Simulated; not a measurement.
Calculated with an electronic-structure code (gas phase, PBE0-D4/def2-TZVP geometries, no zero-point term in ΔE). CCSD(T)/CBS is the MP2 limit (def2-TZVPP, def2-QZVPP) plus CCSD(T) − MP2 in def2-TZVPP, frozen cores. DFT in def2-TZVPP. B3LYP here is the variant with VWN-RPA as its local correlation; programs differ in this. Elements past krypton have def2 core potentials. For Cd outer-core shells are correlated without core-valence functions, which leaves a few kJ/mol of doubt a bond. One conformer a species, not always the lowest.

`C=C=C[SiH2][SiH3]` + `[OH][Cd][OH]` → `[OH][Cd][O][SiH3]` + `C=C=C[SiH3]`  (cleavage of the Si–Si bond)

`C=C=C[SiH2][SiH3]`:

```xyz
13

C     0.095   -1.828    2.391
C     0.474   -1.335    1.249
C     0.813   -0.834    0.097
Si   -0.457   -0.141   -1.079
Si   -0.190    2.177   -1.284
H    -0.140   -2.882    2.494
H     0.011   -1.201    3.272
H     1.868   -0.802   -0.171
H    -1.813   -0.462   -0.562
H    -0.291   -0.763   -2.423
H    -0.421    2.841    0.027
H     1.195    2.491   -1.733
H    -1.145    2.738   -2.278
```

`[OH][Cd][OH]`:

Cartesian coordinates in Å:
```
O -0.579 1.461 -1.194
Cd 0.003 0.131 0.120
O 0.588 -1.067 1.552
H -0.120 1.372 -2.032
H 0.107 -1.898 1.553
```

`[OH][Cd][O][SiH3]`:

```xyz
8

O    -0.796    2.375   -2.387
Cd   -0.529    1.237   -0.823
O    -0.443    0.156    0.800
Si    0.260   -1.252    1.198
H     0.033    2.634   -2.797
H    -0.261   -2.390    0.383
H     1.740   -1.217    0.992
H    -0.004   -1.543    2.633
```

`C=C=C[SiH3]`:

Cartesian coordinates in Å:
```
C -0.202 1.980 0.927
C -0.281 1.012 0.063
C -0.342 0.018 -0.775
Si 0.354 -1.654 -0.349
H 0.651 2.650 0.940
H -0.990 2.148 1.653
H -0.812 0.181 -1.744
H 1.416 -2.035 -1.319
H -0.713 -2.689 -0.418
H 0.921 -1.610 1.021
```

| level | ΔE (kJ/mol) | difference from CCSD(T)/CBS |
| --- | --- | --- |
| PBE-D4 | -75.7 | 28.6 |
| r2SCAN-D4 | -97.7 | 6.6 |
| PBE0-D4 | -87.6 | 16.7 |
| B3LYP-D4 | -103.1 | 1.2 |
| ωB97X-V | -105.5 | -1.2 |
| ωB97M-V | -109.9 | -5.6 |
| B2PLYP | -111.3 | -7.0 |
| PBE | -77.5 | 26.8 |
| r2SCAN | -98.4 | 5.9 |
| PBE0 | -89.3 | 15.0 |
| B3LYP | -105.7 | -1.4 |
| HF/def2-TZVPP | -141.0 | -36.7 |
| MP2/def2-TZVPP | -115.1 | -10.8 |
| SCS-MP2/def2-TZVPP | -121.2 | -16.9 |
| CCSD/def2-TZVPP | -113.3 | -9.0 |
| CCSD(T)/def2-TZVPP | -109.1 | -4.8 |
| HF/def2-QZVPP | -141.8 | -37.5 |
| MP2/def2-QZVPP | -112.7 | -8.4 |
| SCS-MP2/def2-QZVPP | -118.8 | -14.5 |
| HF/CBS(def2) | -141.9 | -37.6 |
| MP2/CBS(def2) | -110.4 | -6.1 |
| CCSD/CBS(def2) | -108.5 | -4.2 |
| CCSD(T)/CBS | -104.3 | 0 |

Largest T1 diagnostic among the species: 0.017.

From PBE to PBE0 (25 % exact exchange), in def2-TZVPP and without D4, ΔE moves by −11.9 kJ/mol. In def2-TZVPP, CCSD(T) changes the Hartree–Fock value by +31.9 kJ/mol (the triples alone add +4.2 kJ/mol) and MP2 changes it by +25.9 kJ/mol.

CCSD(T)/CBS has its own doubt, a few kJ/mol and more with outer-core shells, so smaller differences from it don't rank the levels.

Wall times of runs on species here (5 to 13 atoms): PBE-D4/def2-TZVPP single point (4 runs), 0.5 to 3.3 s each; B3LYP-D4/def2-TZVPP single point (4 runs), 0.7 to 6 s each; B97M-V/def2-TZVPP single point (3 runs), 1.4 to 12 s each; wB97M-V/def2-TZVPP single point (4 runs), 1.6 to 15 s each; PBE0-D4/def2-TZVP relaxation (4 runs), 12 to 83 s each; CCSD(T)/def2-TZVPP single point (4 runs), 11 s to 3.5 min each. They ran on 2 to 4 threads of AMD EPYC 9R45 or Arm Neoverse V1. The hosts were shared with other jobs. The program was a development build.
